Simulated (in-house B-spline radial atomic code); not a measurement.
Ionisation energies along the 47-electron series, configuration [Kr] 4d10 4f1, as differences of self-consistent energies. Dirac energy differences include first-order Breit, QED and recoil terms. NIST's values go from ground level to ground level; the uncertainty of those that are theory runs from under 0.1 % in few-electron ions to several per cent in heavy many-electron ones. Computed with an all-electron radial atomic-structure program (B-spline basis): Dirac-Hartree-Fock, average of the configuration, finite nuclei.

```
  ion  configuration after  ionisation energy (eV)  IE/(q+1)² (eV)  Breit and QED recoil part (eV)  tabulated value (eV)    tabulated kind  computed minus tabulated (eV)
Sm15+            [Kr] 4d10                   304.4           1.189                         0.11363                 306.5    semi-empirical                           -2.1
Eu16+            [Kr] 4d10                   342.3          1.1843                         0.11828                 344.4    semi-empirical                           -2.1
Gd17+            [Kr] 4d10                   382.0          1.1789                         0.12211                 384.4  tabulated theory                           -2.4
Tb18+            [Kr] 4d10                   423.5          1.1731                          0.1251                 426.6  tabulated theory                           -3.1
Dy19+            [Kr] 4d10                   466.8           1.167                         0.12722                 464.9  tabulated theory                            1.9
Ho20+            [Kr] 4d10                   511.9          1.1608                         0.12847                   510  tabulated theory                            1.9
Er21+            [Kr] 4d10                   558.8          1.1545                         0.12881                   555  tabulated theory                            3.8
Tm22+            [Kr] 4d10                       ?               ?                               ?                     ?  tabulated theory                              ?
Yb23+            [Kr] 4d10                   657.9          1.1422                         0.12669                   651  tabulated theory                            6.9
Lu24+            [Kr] 4d10                   710.1          1.1361                         0.12417                   713  tabulated theory                           -2.9
Hf25+            [Kr] 4d10                       ?               ?                               ?                     ?  tabulated theory                              ?
Ta26+            [Kr] 4d10                       ?               ?                               ?                     ?  tabulated theory                              ?
 W27+            [Kr] 4d10                   877.1          1.1188                         0.11039                 881.4    semi-empirical                           -4.3
Re28+            [Kr] 4d10                   936.3          1.1133                         0.10363                   953  tabulated theory                          -16.7
Os29+            [Kr] 4d10                   997.2           1.108                        0.095725                  1015  tabulated theory                          -17.8
Ir30+            [Kr] 4d10                  1059.8          1.1028                         0.08665                  1080  tabulated theory                          -20.2
Pt31+            [Kr] 4d10                  1124.2          1.0978                        0.076368                  1140  tabulated theory                          -15.8
Au32+            [Kr] 4d10                  1190.3           1.093                        0.064849                  1210  tabulated theory                          -19.7
Hg33+            [Kr] 4d10                  1258.1          1.0883                        0.052059                  1280  tabulated theory                          -21.9
Tl34+            [Kr] 4d10                  1327.6          1.0838                        0.037966                  1350  tabulated theory                          -22.4
Pb35+            [Kr] 4d10                  1398.9          1.0794                        0.022531                  1430  tabulated theory                          -31.1
Bi36+            [Kr] 4d10                  1471.8          1.0751                       0.0057235                  1500  tabulated theory                          -28.2
Po37+            [Kr] 4d10                  1546.5           1.071                       -0.012497                  1570  tabulated theory                          -23.5
```

Fill in the row of Tm22+.

ionisation energy (eV): 607.5; IE/(q+1)² (eV): 1.1483; Breit and QED recoil part (eV): 0.12823; tabulated value (eV): 603; computed minus tabulated (eV): 4.5.

Fill in the row of Hf25+.

ionisation energy (eV): 764.0; IE/(q+1)² (eV): 1.1302; Breit and QED recoil part (eV): 0.12063; tabulated value (eV): 772; computed minus tabulated (eV): -8.0.

Fill in the row of Ta26+.

ionisation energy (eV): 819.7; IE/(q+1)² (eV): 1.1244; Breit and QED recoil part (eV): 0.11605; tabulated value (eV): 832; computed minus tabulated (eV): -12.3.

Where a p, d or f electron is removed, the computed value is a mean over both j, so part of the spin-orbit splitting enters the gap to the tabulated one, beside averaging over terms, missing correlation and the tabulated value's own uncertainty.

Run times: 46 timed runs behind this needed 0.47 to 2.7 s of wall time each (median 0.79 s), on one thread (processor not recorded).
